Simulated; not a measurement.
Species: Hs IV. Configuration: [Rn] 5f14 6d3.5 7s1 6f0.5 (fractional occupations, a model configuration).

Calculated with a radial shooting solver on a logarithmic mesh with Libxc functionals: scalar-relativistic Kohn-Sham, MS2 meta-GGA, spin-polarised, spherical densities, finite nucleus; open shells are filled with parallel spins first (spin-orbit coupling, left out, can overturn this in heavy ions); meta-GGA in the generalised Kohn-Sham scheme; Fermi nuclear charge, rms radius 5.97 fm (estimated from 0.836 A^(1/3) + 0.57 fm).

Energy parts (eV):
total: -1157091.67
kinetic: 1486276.52
electron-nucleus: -3039778.92
Hartree: 413620.96
exchange-correlation: -17210.23

Orbitals (lengths in bohr, moments of r in powers of bohr; <r^-3> diverges for s and p1/2):
1s up: occ. 1; eigenvalue (eV) -174249.8; <r> 0.01051; <1/r> 170.7
1s down: occ. 1; eigenvalue (eV) -174249.8; <r> 0.01051; <1/r> 170.7
2s up: occ. 1; eigenvalue (eV) -34886.80; <r> 0.04406; <1/r> 40.33
2s down: occ. 1; eigenvalue (eV) -34886.71; <r> 0.04406; <1/r> 40.33
2p up: occ. 3; eigenvalue (eV) -26877.51; <r^-3> 97450; <r> 0.04358; <1/r> 29.84
2p down: occ. 3; eigenvalue (eV) -26877.41; <r^-3> 97450; <r> 0.04358; <1/r> 29.84
3s up: occ. 1; eigenvalue (eV) -9279.032; <r> 0.1146; <1/r> 14.50
3s down: occ. 1; eigenvalue (eV) -9279.016; <r> 0.1146; <1/r> 14.50
3p up: occ. 3; eigenvalue (eV) -7127.772; <r^-3> 25230; <r> 0.1231; <1/r> 11.66
3p down: occ. 3; eigenvalue (eV) -7127.741; <r^-3> 25230; <r> 0.1231; <1/r> 11.66
3d up: occ. 5; eigenvalue (eV) -5717.158; <r^-3> 2336; <r> 0.1133; <1/r> 10.55
3d down: occ. 5; eigenvalue (eV) -5717.073; <r^-3> 2336; <r> 0.1133; <1/r> 10.55
4s up: occ. 1; eigenvalue (eV) -2618.431; <r> 0.2448; <1/r> 6.346
4s down: occ. 1; eigenvalue (eV) -2618.316; <r> 0.2448; <1/r> 6.346
4p up: occ. 3; eigenvalue (eV) -1920.810; <r^-3> 7199; <r> 0.2717; <1/r> 5.271
4p down: occ. 3; eigenvalue (eV) -1920.719; <r^-3> 7199; <r> 0.2717; <1/r> 5.271
4d up: occ. 5; eigenvalue (eV) -1382.152; <r^-3> 625.5; <r> 0.2807; <1/r> 4.728
4d down: occ. 5; eigenvalue (eV) -1382.032; <r^-3> 625.5; <r> 0.2807; <1/r> 4.728
4f up: occ. 7; eigenvalue (eV) -867.6629; <r^-3> 146.3; <r> 0.2679; <1/r> 4.375
4f down: occ. 7; eigenvalue (eV) -867.5389; <r^-3> 146.3; <r> 0.2679; <1/r> 4.375
5s up: occ. 1; eigenvalue (eV) -674.0337; <r> 0.4880; <1/r> 2.979
5s down: occ. 1; eigenvalue (eV) -673.7293; <r> 0.4880; <1/r> 2.979
5p up: occ. 3; eigenvalue (eV) -445.8839; <r^-3> 1975; <r> 0.5600; <1/r> 2.474
5p down: occ. 3; eigenvalue (eV) -445.6308; <r^-3> 1974; <r> 0.5601; <1/r> 2.473
5d up: occ. 5; eigenvalue (eV) -253.8059; <r^-3> 149.4; <r> 0.6366; <1/r> 2.103
5d down: occ. 5; eigenvalue (eV) -253.5527; <r^-3> 149.4; <r> 0.6363; <1/r> 2.104
6s up: occ. 1; eigenvalue (eV) -139.3151; <r> 1.026; <1/r> 1.315
6s down: occ. 1; eigenvalue (eV) -138.1373; <r> 1.020; <1/r> 1.324
6p up: occ. 3; eigenvalue (eV) -81.9489; <r^-3> 353.1; <r> 1.281; <1/r> 1.015
6p down: occ. 3; eigenvalue (eV) -79.7487; <r^-3> 365.0; <r> 1.267; <1/r> 1.028
5f up: occ. 7; eigenvalue (eV) -77.8552; <r^-3> 23.34; <r> 0.8009; <1/r> 1.628
5f down: occ. 7; eigenvalue (eV) -77.2810; <r^-3> 23.56; <r> 0.7953; <1/r> 1.636
6d up: occ. 3.5; eigenvalue (eV) -37.4334; <r^-3> 16.11; <r> 1.779; <1/r> 0.7114
7s up: occ. 1; eigenvalue (eV) -36.1499; <r> 2.326; <1/r> 0.5479
6d down: occ. 0; eigenvalue (eV) -34.0415; <r^-3> 16.96; <r> 1.759; <1/r> 0.7231
7s down: occ. 0; eigenvalue (eV) -32.4119; <r> 2.339; <1/r> 0.5445
6f up: occ. 0.5; eigenvalue (eV) -12.2730; <r^-3> 0.6406; <r> 3.691; <1/r> 0.3307

The highest occupied level is 6f up at -12.273 eV. The configuration is held as typed, so some empty levels lie below it. The spin density at the nucleus is 1440 e/bohr^3 (1s 4, 2s -9, 3s 4, 4s 13, 5s 4, 6s -142, 7s 1565). The electron density at the nucleus is 2.819e+07 e/bohr^3 (large components only). The density falls to 0.001 e/bohr^3 at r = 4.03 bohr.

Timing: the run behind this took 0.4 s on one thread (processor not recorded).
